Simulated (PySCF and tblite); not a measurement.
Results of a calculation; reference values are marked as such.
5 regioisomers of C₆H₆BrNO:

```
isomer                                                      SMILES
     A  [CH3:1][C:2](=[O:3])[c:4]1[cH:5][c:6]([Br:7])[cH:8][nH:9]1
     B    [CH3:1][C:2](=[O:3])[c:4]1[cH:5][cH:6][nH:7][c:8]1[Br:9]
     C    [CH3:1][C:2](=[O:3])[c:4]1[nH:5][cH:6][cH:7][c:8]1[Br:9]
     D  [CH3:1][C:2](=[O:3])[c:4]1[cH:5][cH:6][c:7]([Br:8])[nH:9]1
     E    [CH3:1][C:2](=[O:3])[c:4]1[cH:5][nH:6][cH:7][c:8]1[Br:9]
```

Each isomer is a Boltzmann average at 298.15 K over at most 2 conformers: GFN2-xTB geometries, energies B3LYP/def2-SVP (IEF-PCM, chloroform) (D3(BJ) added where defined), GIAO shieldings WP04/pcSseg-1 (IEF-PCM, chloroform), GFN2-xTB thermal terms. Programs: PySCF with density fitting and tblite.

Q: What shifts does each isomer give (ppm)?

A: 
A: ¹H (against TMS): 6.98 (H8, 1H), 6.92 (H5, 1H), 2.54 (H1, 3H). ¹³C (against TMS): 193.8 (C2), 137.5 (C4), 131.6 (C8), 126.2 (C5), 123.9 (C6), 29.4 (C1).

B: ¹H (against TMS): 6.83 (H5, 1H), 6.79 (H6, 1H), 2.59 (H1, 3H). ¹³C (against TMS): 198.8 (C2), 131.7 (C4), 129.5 (C8), 125.6 (C6), 118.5 (C5), 32.8 (C1).

C: ¹H (against TMS): 7.02 (H6, 1H), 6.43 (H7, 1H), 2.70 (H1, 3H). ¹³C (against TMS): 193.9 (C2), 138.2 (C4), 131.0 (C8), 129.3 (C6), 122.6 (C7), 32.6 (C1).

D: ¹H (against TMS): 6.95 (H5, 1H), 6.38 (H6, 1H), 2.52 (H1, 3H). ¹³C (against TMS): 192.5 (C2), 139.6 (C4), 132.5 (C7), 124.2 (C5), 120.9 (C6), 29.1 (C1).

E: ¹H (against TMS): 7.48 (H5, 1H), 6.75 (H7, 1H), 2.64 (H1, 3H). ¹³C (against TMS): 199.8 (C2), 132.0 (C4), 131.7 (C5), 127.6 (C7), 123.1 (C8), 33.6 (C1). H not on carbon is left out.

Spin–orbit effects of the heavy atoms on shieldings are missing. H on N, O and S are left out: they exchange, and hydrogen bonds move them by several ppm. At a carbon that bears Br the missing effect is some 10 ppm, beside I tens of ppm. Shifts are unscaled: against experiment ¹³C can be off by 15 ppm or more and ¹H by 0.8 ppm. The search found a single conformer for at least one isomer; other rotamers may be missing.

Run time: the calculation behind this (15 atoms in its input) took 7.9 min of wall time on one thread of Arm Neoverse V2, with a peak memory of 1.2 GiB. The host was shared with other jobs.
